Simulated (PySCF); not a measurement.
Intended: O$_{2}$Si (SMILES O=[Si]=O), singlet, at a GFN2-xTB geometry, CASSCF(6,8)/cc-pVDZ in PySCF.

Input for PySCF:
```python
from pyscf import gto, scf, mcscf
import numpy

mol = gto.Mole()
mol.atom = '''
    O    -0.000000   -0.000000   -1.491084
    Si    0.000000    0.000000    0.000000
    O     0.000000    0.000000    1.491084
'''
mol.basis = 'cc-pvdz'
mol.charge = 0
mol.spin = 0
mol.verbose = 4
mol.build()

mf = scf.RHF(mol)
mf.kernel()
mc = mcscf.CASSCF(mf, 8, 7)
mc.fix_spin_(ss=0.0)
mc.kernel()
occ = numpy.linalg.eigvalsh(mc.fcisolver.make_rdm1(mc.ci, mc.ncas, mc.nelecas))[::-1]
ss = mc.fcisolver.spin_square(mc.ci, mc.ncas, mc.nelecas)[0]
print('natural occupations', occ.round(4), ' <S^2>', round(ss, 4))
```

What the program printed (banner, timings and long lists left out):

```
******** <class 'pyscf.scf.hf.RHF'> ********
method = RHF
initial guess = minao
damping factor = 0
level_shift factor = 0
DIIS = <class 'pyscf.scf.diis.CDIIS'>
diis_start_cycle = 1
diis_space = 8
diis_damp = 0
SCF conv_tol = 1e-09
SCF conv_tol_grad = None
SCF max_cycles = 50
direct_scf = True
direct_scf_tol = 1e-13
Set gradient conv threshold to 3.16228e-05
Initial guess from minao.
init E= -438.756977090809
  HOMO = -0.504704029077031  LUMO = -0.110107741805058  gap/eV = 10.73751
cycle= 1 E= -438.460899669868  delta_E= 0.296  |g|= 0.87  |ddm|= 1.79
  HOMO = -0.414265134142385  LUMO = 0.0181628109951566  gap/eV = 11.76696
cycle= 2 E= -438.517641475371  delta_E= -0.0567  |g|= 0.747  |ddm|= 1.05
  HOMO = -0.513638853236837  LUMO = 0.0166668160132488  gap/eV = 14.43035
cycle= 3 E= -438.628184785834  delta_E= -0.111  |g|= 0.0392  |ddm|= 0.437
  HOMO = -0.503378218928373  LUMO = 0.0284329777151422  gap/eV = 14.47132
cycle= 4 E= -438.628866814977  delta_E= -0.000682  |g|= 0.0127  |ddm|= 0.0399
  HOMO = -0.50276138460116  LUMO = 0.0280125600574559  gap/eV = 14.44309
cycle= 5 E= -438.629014169373  delta_E= -0.000147  |g|= 0.00439  |ddm|= 0.0222
  HOMO = -0.502288406390386  LUMO = 0.0273041299166752  gap/eV = 14.41095
cycle= 6 E= -438.629034471553  delta_E= -2.03e-05  |g|= 0.000665  |ddm|= 0.0107
  HOMO = -0.502359254673433  LUMO = 0.0272627430620385  gap/eV = 14.41175
cycle= 7 E= -438.629034744091  delta_E= -2.73e-07  |g|= 0.000153  |ddm|= 0.00124
  HOMO = -0.502345772543457  LUMO = 0.0272738338756482  gap/eV = 14.41168
cycle= 8 E= -438.629034750481  delta_E= -6.39e-09  |g|= 1.43e-05  |ddm|= 0.000199
  HOMO = -0.502346313212613  LUMO = 0.027271089227253  gap/eV = 14.41162
cycle= 9 E= -438.62903475057  delta_E= -8.89e-11  |g|= 1.13e-06  |ddm|= 2.67e-05
  HOMO = -0.502346292694182  LUMO = 0.0272709136135298  gap/eV = 14.41162
Extra cycle  E= -438.629034750571  delta_E= -1.14e-12  |g|= 2.88e-07  |ddm|= 1.43e-06
converged SCF energy = -438.629034750571
Traceback (most recent call last):
  File "input.py", line 20, in <module>
    mc.kernel()
  File "site-packages/pyscf/mcscf/mc1step.py", line 870, in kernel
  File "site-packages/pyscf/mcscf/casci.py", line 875, in check_sanity
  File "site-packages/pyscf/mcscf/casci.py", line 825, in ncore
AssertionError
```

Task: Why isn't this the intended calculation, and what should change?

Result: The active electrons leave an odd number for the core. The run stops with an error: `AssertionError`. Mend: 6 active electrons.
```diff
 mf.kernel()
-mc = mcscf.CASSCF(mf, 8, 7)
+mc = mcscf.CASSCF(mf, 8, 6)
 mc.fix_spin_(ss=0.0)
```
The mended run converges to -438.72332 Eh. This solution breaks the linear molecule's symmetry: the default choice of active orbitals takes only one of a degenerate occupied π pair, and the three large natural occupations (1.968, 1.964, 1.962) include no degenerate pair.
